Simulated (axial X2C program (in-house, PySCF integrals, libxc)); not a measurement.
Curves of CnH by EOM-IP-CCSD

Computed with an axial X2C code built on PySCF integrals: two-component X2C with atomic mean-field Coulomb and Gaunt terms, Gaussian nuclei, basis Cn dyall-acv3z, H dyall-av3z with contracted cores.

Energies in eV from the lowest point of the lowest state; states are followed by energy order within each Ω. Reference: CnH⁻, 14 electrons correlated in 94 virtual spinors with an MP2 remainder; levels at this size can be off by some tenths of an eV. Masses 285.000 and 1.008 u.

```csv
R (Å),(1)Ω=1/2,(1)Ω=3/2,(1)Ω=5/2
1.603,0.0198,4.1891,4.1339
1.672,0.0000,4.0629,4.0624
1.742,0.0265,4.0042,4.0506
1.820,0.0860,3.9969,4.0869
1.899,0.1570,4.0352,4.1596
2.003,0.2461,4.1369,4.2946
```

T1 of the reference reaches 0.015 (Lee–Taylor). Curves followed by order can swap character. Number of frozen shells: Cn 6 s, 5 p, 3 d, 2 f; H none. Roots with under 60 % one-particle weight at any point are counted in the labels but not shown, and the list ends where the roots sought for some Ω run out; states that need a further excitation are missing and may lie low or lowest. Curves with a minimum but no constants failed the fit check.

Timing: 7 timed runs behind this (inputs of 2 atoms) needed 12 s to 2.2 min of wall time each (median 13 s), on one thread of Intel Xeon at 2.3 GHz. The hosts were shared, so the times are rough.
